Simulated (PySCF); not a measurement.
In(H)2(Cl)(SH2) (ClH₄InS), SMILES S.[InH2][Cl] (of its parts, which are bonded in the computed structure), neutral, multiplicity 1.

Coordinates come from a B3LYP-D3(BJ)/def2-SVP optimisation. The def2 effective core potentials stand for the cores of In; spin–orbit coupling is left out.

Computed with PySCF 2.14.0 with B3LYP-D3(BJ)/def2-SVP.

Frequencies are harmonic and unscaled.

| mode | ν (cm⁻¹) | IR (km/mol) | Raman (Å⁴/amu) | depolarisation | moving atoms (share of kinetic energy) |
|---|---|---|---|---|---|
| 1 | 96 | 13.1 | 1.8 | 0.70 | Cl 47 %, S 33 %, In 16 % |
| 2 | 138 | 16.8 | 2.7 | 0.68 | H 96 % |
| 3 | 143 | 11.3 | 0.2 | 0.18 | S 74 %, In 21 % |
| 4 | 267 | 7.9 | 7.7 | 0.70 | H 98 % |
| 5 | 318 | 50.1 | 7.5 | 0.10 | Cl 75 %, In 20 % |
| 6 | 403 | 26.6 | 19.5 | 0.75 | H 96 % |
| 7 | 428 | 60.8 | 19.7 | 0.69 | H 92 % |
| 8 | 450 | 8.9 | 23.2 | 0.72 | H 96 % |
| 9 | 561 | 190.1 | 9.8 | 0.55 | H 98 % |
| 10 | 594 | 153.0 | 15.3 | 0.64 | H 98 % |
| 11 | 1192 | 0.4 | 13.2 | 0.74 | H 97 % |
| 12 | 1798 | 87.7 | 298.4 | 0.13 | H 100 % |
| 13 | 1814 | 232.7 | 98.2 | 0.46 | H 99 % |
| 14 | 2610 | 36.5 | 100.3 | 0.11 | H 97 % |
| 15 | 2683 | 4.6 | 90.1 | 0.39 | H 97 % |
